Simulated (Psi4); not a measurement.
The Psi4 input:
```
memory 2 GB

molecule mol {
0 1
C    -0.023980   -0.009884    0.852919
C     0.014152   -0.642536   -0.506755
C     0.013921    0.654107   -0.491735
H     0.865702   -0.016920    1.474061
H    -0.947157   -0.016654    1.423095
H     0.028731   -1.565950   -1.030141
H     0.028167    1.589403   -0.993590
}

set {
  basis cc-pvdz
  reference rks
}

energy('wb97x')
print_variables()
```

Q: Predict the total energy from WB97X/cc-pVDZ (Psi4).

A: -116.5917 Eh

Q: What nuclear repulsion energy does WB97X/cc-pVDZ give?

A: 64.1102 Eh

Q: What dipole moment does WB97X/cc-pVDZ give?

A: 0.50 D

Q: Predict the number of basis functions from WB97X/cc-pVDZ.

A: 62
